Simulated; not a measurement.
Molecular dynamics of Be27H2N

Input file:

```yaml
accuracy: low
crystal:
  lattice:
    - [6.87, 0.0, 0.0]
    - [3.435, 5.949595, 0.0]
    - [0.0, 0.0, 17.58843]
  atoms:
    - { symbol: Be, position: [0.0, 0.0, 0.0568556] }
    - { symbol: Be, position: [0.3333333, 0.0, 0.0568556] }
    - { symbol: Be, position: [0.6666667, 0.0, 0.0568556] }
    - { symbol: Be, position: [0.0, 0.3333333, 0.0568556] }
    - { symbol: Be, position: [0.3333333, 0.3333333, 0.0568556] }
    - { symbol: Be, position: [0.6666667, 0.3333333, 0.0568556] }
    - { symbol: Be, position: [0.0, 0.6666667, 0.0568556] }
    - { symbol: Be, position: [0.3333333, 0.6666667, 0.0568556] }
    - { symbol: Be, position: [0.6666667, 0.6666667, 0.0568556] }
    - { symbol: Be, position: [-0.1111111, 0.2222222, 0.1588667] }
    - { symbol: Be, position: [0.2222222, 0.2222222, 0.1588667] }
    - { symbol: Be, position: [0.5555556, 0.2222222, 0.1588667] }
    - { symbol: Be, position: [-0.1111111, 0.5555556, 0.1588667] }
    - { symbol: Be, position: [0.2222222, 0.5555556, 0.1588667] }
    - { symbol: Be, position: [0.5555556, 0.5555556, 0.1588667] }
    - { symbol: Be, position: [-0.1111111, 0.8888889, 0.1588667] }
    - { symbol: Be, position: [0.2222222, 0.8888889, 0.1588667] }
    - { symbol: Be, position: [0.5555556, 0.8888889, 0.1588667] }
    - { symbol: Be, position: [0.0, 0.0, 0.2608777] }
    - { symbol: Be, position: [0.3333333, 0.0, 0.2608777] }
    - { symbol: Be, position: [0.6666667, 0.0, 0.2608777] }
    - { symbol: Be, position: [0.0, 0.3333333, 0.2608777] }
    - { symbol: Be, position: [0.3333333, 0.3333333, 0.2608777] }
    - { symbol: Be, position: [0.6666667, 0.3333333, 0.2608777] }
    - { symbol: Be, position: [0.0, 0.6666667, 0.2608777] }
    - { symbol: Be, position: [0.3333333, 0.6666667, 0.2608777] }
    - { symbol: Be, position: [0.6666667, 0.6666667, 0.2608777] }
    - { symbol: "N", position: [0.892046, 0.2394417, 0.4744927] }
    - { symbol: H, position: [0.7597872, 0.2845728, 0.508606] }
    - { symbol: H, position: [1.0243047, 0.1943107, 0.508606] }
basis:
  ecutwfc: 420.0
kpoints:
  mp_grid: { grid: [2, 2, 1] }
hamiltonian:
  xc: lda
scf:
  occupations: { method: fermi_dirac, width: 0.1 }
  lower_state_search: "off"
md:
  timestep: 0.75
  n_steps: 190
  ensemble: nve
  initial_velocities: zero
  seed: 498328
  initial_site_velocities:
    - { site: 27, velocity: [0.0, 0.0, -0.010974] }
    - { site: 28, velocity: [0.0, 0.0, -0.010974] }
    - { site: 29, velocity: [0.0, 0.0, -0.010974] }
  constraints: [{ sites: [0, 1, 2, 3, 4, 5, 6, 7, 8] }]
```

Command:

```bash
$ dft run input.yaml --threads 1 --pin off --max-ram 3072MiB --backend cpu --events-out ev --progress --plain --runs-dir out
```

It starts from an unrelaxed structure (largest force component 2.04 eV/Å).

Output, in part (step lines):

```
md step     0: t =     0.00 fs  T =    36.8 K  F+E_penalty+E_count = -2773.62191296 eV  E_kin = 0.099996 eV  conserved = -2773.52191700 eV  (16 SCF iters)
md step     1: t =     0.75 fs  T =    41.2 K  F+E_penalty+E_count = -2773.63439681 eV  E_kin = 0.111762 eV  conserved = -2773.52263454 eV  (8 SCF iters)
md step     2: t =     1.50 fs  T =    49.5 K  F+E_penalty+E_count = -2773.65840414 eV  E_kin = 0.134438 eV  conserved = -2773.52396572 eV  (9 SCF iters)
md step     3: t =     2.25 fs  T =    55.0 K  F+E_penalty+E_count = -2773.67388195 eV  E_kin = 0.149301 eV  conserved = -2773.52458056 eV  (10 SCF iters)
md step     4: t =     3.00 fs  T =    54.0 K  F+E_penalty+E_count = -2773.67072001 eV  E_kin = 0.146596 eV  conserved = -2773.52412400 eV  (10 SCF iters)
md step     5: t =     3.75 fs  T =    48.6 K  F+E_penalty+E_count = -2773.65496513 eV  E_kin = 0.131802 eV  conserved = -2773.52316320 eV  (5 SCF iters)
md step     6: t =     4.50 fs  T =    43.7 K  F+E_penalty+E_count = -2773.64093722 eV  E_kin = 0.118527 eV  conserved = -2773.52241060 eV  (4 SCF iters)
md step     7: t =     5.25 fs  T =    43.4 K  F+E_penalty+E_count = -2773.64021452 eV  E_kin = 0.117931 eV  conserved = -2773.52228369 eV  (3 SCF iters)
[... lines left out ...]
md step   190: t =   142.50 fs  T =   725.4 K  F+E_penalty+E_count = -2775.49177814 eV  E_kin = 1.969170 eV  conserved = -2773.52260770 eV  (7 SCF iters)
```

The steps, from the saved trajectory:

| time (fs) | T (K) | potential energy less start (eV) | conserved less start (meV/atom) |
| --- | --- | --- | --- |
| 0.0 | 37 | 0.000 | 0.00 |
| 4.5 | 44 | -0.019 | -0.02 |
| 9.0 | 52 | -0.044 | -0.04 |
| 13.5 | 61 | -0.066 | -0.05 |
| 18.0 | 73 | -0.102 | -0.09 |
| 22.5 | 78 | -0.115 | -0.09 |
| 27.0 | 84 | -0.131 | -0.07 |
| 31.5 | 90 | -0.146 | -0.06 |
| 36.0 | 93 | -0.152 | -0.02 |
| 40.5 | 105 | -0.185 | -0.01 |
| 45.0 | 118 | -0.220 | -0.01 |
| 49.5 | 142 | -0.285 | -0.02 |
| 54.0 | 173 | -0.370 | -0.04 |
| 58.5 | 216 | -0.488 | -0.07 |
| 63.0 | 280 | -0.662 | -0.08 |
| 67.5 | 378 | -0.929 | -0.08 |
| 72.0 | 538 | -1.362 | -0.07 |
| 76.5 | 780 | -2.019 | -0.04 |
| 81.0 | 1088 | -2.854 | -0.06 |
| 85.5 | 1278 | -3.373 | -0.15 |
| 90.0 | 987 | -2.579 | 0.01 |
| 94.5 | 1048 | -2.750 | -0.17 |
| 99.0 | 1134 | -2.982 | -0.16 |
| 103.5 | 867 | -2.256 | -0.03 |
| 108.0 | 705 | -1.814 | -0.03 |
| 112.5 | 696 | -1.792 | -0.10 |
| 117.0 | 656 | -1.681 | -0.04 |
| 121.5 | 841 | -2.184 | -0.07 |
| 126.0 | 1003 | -2.625 | -0.11 |
| 130.5 | 961 | -2.509 | -0.05 |
| 135.0 | 932 | -2.434 | -0.15 |
| 139.5 | 757 | -1.956 | -0.07 |

The run went to its last step. The conserved energy stayed within 0.25 meV per atom of its start (net change -0.023 meV per atom), so the integration is sound. A run of 0.14 ps of so small a system gives no equilibrium averages. Limits of this set-up: coarse k mesh, thin slab, slab without dipole correction, odd electron count without spin, low accuracy level.

Mean squared displacements from the first frame to the last: Be 0.02 Å², N 7.50 Å², H 10.33 Å².

Last frame:

```xyz
30
Lattice="6.8700 0.0000 0.0000 3.4350 5.9496 0.0000 0.0000 0.0000 17.5884" Properties=species:S:1:pos:R:3
Be 0.000 0.000 1.000
Be 2.290 0.000 1.000
Be 4.580 0.000 1.000
Be 1.145 1.983 1.000
Be 3.435 1.983 1.000
Be 5.725 1.983 1.000
Be 2.290 3.966 1.000
Be 4.580 3.966 1.000
Be 6.870 3.966 1.000
Be 0.022 1.313 2.631
Be 2.402 1.253 2.786
Be 4.587 1.363 2.663
Be 1.091 3.363 2.798
Be 3.305 3.270 2.870
Be 5.831 3.249 2.803
Be 2.264 5.290 2.640
Be 4.649 5.309 2.646
Be 6.747 5.211 2.692
Be 0.191 0.376 4.432
Be 2.351 -0.048 4.585
Be 4.509 0.006 4.393
Be 1.144 1.842 4.309
Be 3.524 1.954 4.528
Be 5.650 1.892 4.362
Be 2.208 3.968 4.631
Be 4.688 3.966 4.570
Be 6.951 4.114 4.558
N 6.809 1.367 5.611
H 7.741 1.466 6.133
H 6.106 0.905 6.171
```

The run took 19 min on 1 thread of Arm Neoverse V1, on a shared host, peak memory 0.89 GiB.
